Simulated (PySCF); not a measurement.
Members of one series of related molecules.

All values: PBE0/pcSseg-1 (PySCF) at GFN2-xTB geometries, gas phase, one conformer each.

Task: Rank by the lowest Hirshfeld charge on any atom, highest value first.
A. `C=CC1=C(C#N)P=C(C)C=P1`
B. `[SiH3]c1pcc(pc1)C`
C. `CCc1cpc(C)cp1`

Result: C (-0.121 e), B (-0.145 e), A (-0.210 e).

Task: Rank by HOMO–LUMO gap, highest first.
A. `Cc1cpc([SiH3])cp1`
B. `C=Cc1cpc(C)cp1`
C. `C=CC1=C(C#N)P=C(C)C=P1`

Result: A (4.59 eV), B (4.35 eV), C (4.06 eV).

All values together:

```tsv
SMILES	change	formula	μ (D)	HOMO (eV)	LUMO (eV)	lowest IAO charge (e)	highest IAO charge (e)	lowest Hirshfeld charge (e)	highest Hirshfeld charge (e)
C=Cc1cpc(C)cp1	parent	C7H8P2	0.45	-6.68	-2.32	-0.422 (C)	+0.371 (P)	-0.120 (C)	+0.103 (P)
C=Cc1pcc(C)pc1C#N	H replaced by CN	C8H7NP2	4.70	-7.07	-3.01	-0.422 (C)	+0.415 (P)	-0.210 (N)	+0.138 (P)
Cc1cpc(C2CC2)cp1	vinyl replaced by cPr	C8H10P2	0.46	-6.61	-2.21	-0.421 (C)	+0.360 (P)	-0.121 (C)	+0.108 (P)
CCc1cpc(C)cp1	vinyl replaced by C2H5	C7H10P2	0.17	-6.76	-2.22	-0.421 (C)	+0.357 (P)	-0.121 (C)	+0.097 (P)
Cc1cpc(F)cp1	vinyl replaced by F	C5H5FP2	2.27	-7.09	-2.57	-0.421 (C)	+0.387 (P)	-0.125 (C)	+0.114 (P)
Cc1cpc([SiH3])cp1	vinyl replaced by SiH3	C5H8P2Si	0.95	-6.99	-2.40	-0.476 (C)	+0.607 (Si)	-0.145 (C)	+0.301 (Si)
```

Conformers: `[CH2:1]=[CH:2][c:3]1[cH:4][p:5][c:6]([CH3:7])[cH:8][p:9]1` with C1–C2–C3–C4 -6°; `[CH2:1]=[CH:2][c:3]1[p:4][cH:5][c:6]([CH3:7])[p:8][c:9]1[C:10]#[N:11]` with C1–C2–C3–P4 2°; `[CH3:1][c:2]1[cH:3][p:4][c:5]([CH:6]2[CH2:7][CH2:8]2)[cH:9][p:10]1` with P4–C5–C6–C7 -34°; `[CH3:1][CH2:2][c:3]1[cH:4][p:5][c:6]([CH3:7])[cH:8][p:9]1` with C1–C2–C3–C4 -87°.

Task: Give the shifts from the parent, `C=Cc1cpc(C)cp1`.

Result: 
```csv
SMILES,change in μ (D),change in HOMO (eV),change in LUMO (eV)
C=Cc1pcc(C)pc1C#N,+4.25,-0.39,-0.69
Cc1cpc(C2CC2)cp1,+0.01,+0.07,+0.11
CCc1cpc(C)cp1,-0.28,-0.08,+0.10
Cc1cpc(F)cp1,+1.82,-0.41,-0.25
Cc1cpc([SiH3])cp1,+0.50,-0.31,-0.08
```

Timing: 6 timed runs behind this (PBE0/pcSseg-1 NMR shielding; inputs of 13 to 20 atoms) took 21 s to 1.7 min of wall time each (median 74 s), on one thread of Arm Neoverse N1 or Arm Neoverse V2 (where recorded). Some hosts were shared, so the times are rough.
